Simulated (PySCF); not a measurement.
Job file and geometry (Å, from GFN2-xTB) of an NMR shielding run on `CNB1OCCCO1`, C₄H₁₀BNO₂, GIAO PBE0/pcSseg-1 NMR shielding, non-relativistic, gas phase (PySCF 2.14.0, density-fitted response routines); density fitting, a coarse starting grid and PySCF grid level 2 are the driver's defaults:

```
$ OMP_NUM_THREADS=1 python probes_run.py task.json out

{"job": {"kind": "nmr", "xc": "PBE0", "basis": "pcSseg-1"}, "charge": 0, "multiplicity": 1}
C      2.943477    -0.448949    -0.450383
N      1.944913     0.527123    -0.084078
B      0.566144     0.301189     0.048254
O     -0.219378     1.377619     0.403588
C     -1.610056     1.193259     0.538525
C     -2.122052     0.068300    -0.359153
C     -1.310264    -1.191331    -0.063408
O      0.073486    -0.962472    -0.190678
H      3.462285    -0.155446    -1.367871
H      3.685721    -0.571694     0.344213
H      2.441180    -1.398229    -0.615244
H      2.304786     1.450591     0.090544
H     -2.086255     2.145949     0.280163
H     -1.838569     0.963224     1.589285
H     -3.182039    -0.109730    -0.180790
H     -1.972156     0.350295    -1.403309
H     -1.521884    -1.538570     0.958290
H     -1.568098    -1.994810    -0.762934
```

Task: What does the program print?

Result: 
```
coarse grid: 14864 points
cycle   1  E = -387.9488776556  dE =  1.174e+00  |g| = 8.102e-01  |ddm| = 3.600e+00
cycle   2  E = -387.8499515298  dE =  9.893e-02  |g| = 1.113e+00  |ddm| = 1.403e+00
cycle   3  E = -388.0705579592  dE = -2.206e-01  |g| = 8.924e-02  |ddm| = 8.778e-01
cycle   4  E = -388.0718020049  dE = -1.244e-03  |g| = 4.159e-02  |ddm| = 7.703e-02
cycle   5  E = -388.0721612739  dE = -3.593e-04  |g| = 9.562e-03  |ddm| = 3.139e-02
cycle   6  E = -388.0721774959  dE = -1.622e-05  |g| = 3.238e-03  |ddm| = 7.284e-03
cycle   7  E = -388.0721797124  dE = -2.216e-06  |g| = 2.940e-04  |ddm| = 2.260e-03
final grid: 143168 points
cycle   8  E = -388.1364441246  dE = -3.892e-05  |g| = 1.239e-02  |ddm| = 2.521e-02
cycle   9  E = -388.1364152128  dE =  2.891e-05  |g| = 1.770e-02  |ddm| = 1.746e-02
cycle  10  E = -388.1364742812  dE = -5.907e-05  |g| = 1.372e-03  |ddm| = 1.050e-02
cycle  11  E = -388.1364746854  dE = -4.041e-07  |g| = 1.891e-04  |ddm| = 1.153e-03
cycle  12  E = -388.1364746921  dE = -6.764e-09  |g| = 6.452e-05  |ddm| = 1.849e-04
cycle  13  E = -388.1364746930  dE = -8.373e-10  |g| = 2.524e-05  |ddm| = 7.195e-05
converged SCF energy = -388.1364746930

GIAO shielding tensors (ppm)
atom      isotropic    diamagn.    paramagn.     s11        s22        s33       span
  0 C      157.521     242.784     -85.264    132.864    153.437    186.261     53.397
  1 N      209.535     323.086    -113.551    171.316    205.073    252.217     80.901
  2 B       82.968     198.865    -115.897     65.905     87.814     95.185     29.280
  3 O      257.508     396.629    -139.122    167.938    272.562    332.023    164.086
  4 C      120.758     241.888    -121.130    101.900    106.967    153.408     51.508
  5 C      154.273     253.038     -98.765    146.394    154.359    162.066     15.672
  6 C      120.910     241.533    -120.623    101.947    107.223    153.560     51.614
  7 O      259.412     396.626    -137.214    167.307    264.551    346.378    179.071
  8 H       29.158      27.436       1.721     23.875     27.113     36.485     12.610
  9 H       29.121      27.313       1.808     23.834     27.042     36.487     12.653
 10 H       28.493      29.866      -1.373     23.542     29.456     32.480      8.937
 11 H       30.172      33.762      -3.590     21.579     30.728     38.210     16.631
 12 H       27.431      28.388      -0.957     22.601     26.738     32.954     10.353
 13 H       27.562      29.515      -1.953     22.912     26.326     33.447     10.535
 14 H       30.280      29.280       1.000     26.749     27.257     36.833     10.084
 15 H       29.785      31.445      -1.660     26.502     27.753     35.100      8.598
 16 H       27.540      29.718      -2.178     22.843     26.356     33.421     10.578
 17 H       27.365      28.783      -1.418     22.580     26.817     32.697     10.117
```

Size and cost of the density-fitted run: 186 basis functions, 74 s wall time on 1 thread of an Intel Xeon, shared host; peak memory 0.83 GiB.
